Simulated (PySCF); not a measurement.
C3H14Ge2OSi.
Numbering: `[CH3:1][Si:2]([CH3:3])([CH3:4])[O:5][GeH2:6][GeH3:7]` (hydrogens: H8, H9, H10 on C1; H11, H12, H13 on C3; H14, H15, H16 on C4; H17, H18 on Ge6; H19, H20, H21 on Ge7)

Geometry (PBE0-D3(BJ)/def2-SVP, Å), atoms numbered from 1 in this order:
```xyz
21
C3H14Ge2OSi angstrom
C     -0.663   -1.014   -1.513
Si    -1.033   -0.175    0.127
C     -0.940    1.690   -0.068
C     -2.712   -0.687    0.772
O      0.088   -0.663    1.270
Ge     1.843   -0.943    1.260
Ge     2.984    0.912    0.186
H     -1.404   -0.732   -2.277
H     -0.685   -2.111   -1.409
H      0.331   -0.730   -1.896
H     -1.735    2.059   -0.735
H      0.024    2.008   -0.494
H     -1.057    2.186    0.908
H     -2.914   -0.215    1.746
H     -2.760   -1.778    0.909
H     -3.513   -0.392    0.076
H      2.251   -1.077    2.739
H      2.122   -2.269    0.518
H      2.552    1.027   -1.288
H      4.509    0.696    0.232
H      2.649    2.234    0.900
```

Level of theory: TDDFT CAM-B3LYP/def2-SVPD, vertical, gas phase, core orbitals frozen in the response in PySCF. The CAM-B3LYP/def2-SVPD calculation is non-relativistic and has no spin–orbit coupling, an omission that weighs most on germanium.

Ground-to-excited transition dipoles (e·a0, same axes as the geometry; the sign carries no meaning), for the states with f of 0.002 or more among the lowest 7:

| state | E (hartree) | μx | μy | μz |
| --- | --- | --- | --- | --- |
| S1 | 0.2349 | -0.275 | 0.008 | -0.070 |
| S2 | 0.2585 | 0.010 | -0.112 | -0.057 |
| S3 | 0.2601 | -0.050 | 0.507 | -0.157 |
| S4 | 0.2622 | -0.875 | -1.086 | 0.583 |
| S5 | 0.2697 | 0.089 | 0.278 | 0.247 |
| S6 | 0.2820 | -0.093 | -0.185 | 0.194 |
| S7 | 0.2840 | -0.132 | -0.375 | -0.057 |

(1) Work out the oscillator strengths.

(2) Which bond between heavy atoms lies closest to the direction of the S4 transition dipole?

(3) What angle do the transition dipoles of S1 and S5 make?

(4) What peak molar absorption coefficient would the strongest computed level give as a lone Gaussian band 0.3 eV wide at half height?

Results:

(1) f = (2/3) ΔE |μ|² with ΔE in hartree (27.2114 eV).

```csv
state,|μ|² (au),|μ| (D),f
S1,0.081,0.72,0.013
S2,0.016,0.32,0.003
S3,0.284,1.35,0.049
S4,2.283,3.84,0.399
S5,0.146,0.97,0.026
S6,0.081,0.72,0.015
S7,0.161,1.02,0.031
```

(2) Ge6–Ge7, at 7° from it; next Si2–C4 at 32°.

(3) |cos θ| = |μa·μb| / (|μa| |μb|) = 0.36, so θ ≈ 69° (taken between 0 and 90°, since the signs are arbitrary).

(4) ε(max) = 2.175×10⁸ f / FWHM, with the width in cm⁻¹. S4: 2.175×10⁸ × 0.3991 / 2420 ≈ 36000 L mol⁻¹ cm⁻¹.

The vertical ionisation energy (ΔSCF) is 9.47 eV, 1.74 eV above S7.

One conformer stands for the species.

Without π bonds the low states may be Rydberg-like; a valence basis with one diffuse set may place them up to an eV too high.

The TDDFT CAM-B3LYP/def2-SVPD run behind this (21 atoms in its input) took 8.8 min on one thread of Arm Neoverse V2, with a peak memory of 1.7 GiB. The host was shared, so the time is rough.
